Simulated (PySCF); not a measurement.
Compound: C3H5F5GeS.
Geometry (PBE0-D3(BJ)/def2-SVP, Å), atoms numbered from 1 in this order:
```xyz
15
C3H5F5GeS angstrom
C      2.5745    0.7371    0.0503
S      1.7732   -0.0394   -1.3918
Ge     0.2612   -1.2783   -0.3745
C     -1.1435   -0.1297    0.5042
F     -0.5561    0.9329    1.1050
F     -1.7634   -0.8543    1.4645
C     -2.2315    0.4157   -0.4259
F     -1.6785    1.1101   -1.4145
F     -3.0736    1.2032    0.2282
F     -2.9160   -0.5959   -0.9534
H      3.3777    1.3697   -0.3508
H      3.0172   -0.0166    0.7166
H      1.8682    1.3651    0.6076
H     -0.4006   -2.1741   -1.4253
H      0.8758   -2.0632    0.7958
```

Computed with PySCF at PBE0/pcSseg-1, non-relativistic, on one gas-phase PBE0-D3(BJ)/def2-SVP geometry that isn't relaxed in the solvent. The solvent is an IEF-PCM continuum (cavity from Bondi-type radii × 1.2). The model holds no explicit solvent molecules, cavitation or dispersion. Spin–orbit coupling is left out although an atom past zinc is present.

| run | E − E(gas) (kcal/mol) | HOMO (eV) | HOMO–LUMO gap (eV) | dipole (D) |
| --- | --- | --- | --- | --- |
| gas | 0.00 | -7.25 | 7.05 | 2.07 |
| P | -2.80 | -7.16 | 7.13 | 2.47 |
| Q | -1.53 | -7.18 | 7.08 | 2.29 |

**Question.** The runs were made in benzene and tetrahydrofuran. Which run belongs to which solvent?

**Answer.** P = tetrahydrofuran, Q = benzene. The dielectric constants are 2.271 (benzene), 7.426 (tetrahydrofuran), and the energy falls further as ε rises. In this model the ground state sees the solvent through ε alone.

**Question.** How constant is the ratio of the lowering to (ε − 1)/(2ε + 1)?

**Answer.** 
```tsv
solvent	(ε − 1)/(2ε + 1)	E − E(gas) (kcal/mol)	ratio (kcal/mol)	polarisation term (kcal/mol)
benzene	0.229	-1.53	-6.7	-1.62
tetrahydrofuran	0.405	-2.80	-6.9	-3.12
```

The ratio changes by +3.7 % in size from benzene to tetrahydrofuran. The polarisation term is half the interaction of the solute with the induced surface charges.

Cost: 3 timed runs behind this (PBE0/pcSseg-1 NMR shielding; inputs of 15 atoms) took 36 to 40 s of wall time each, on one thread of Arm Neoverse V2. The hosts were shared with other jobs.
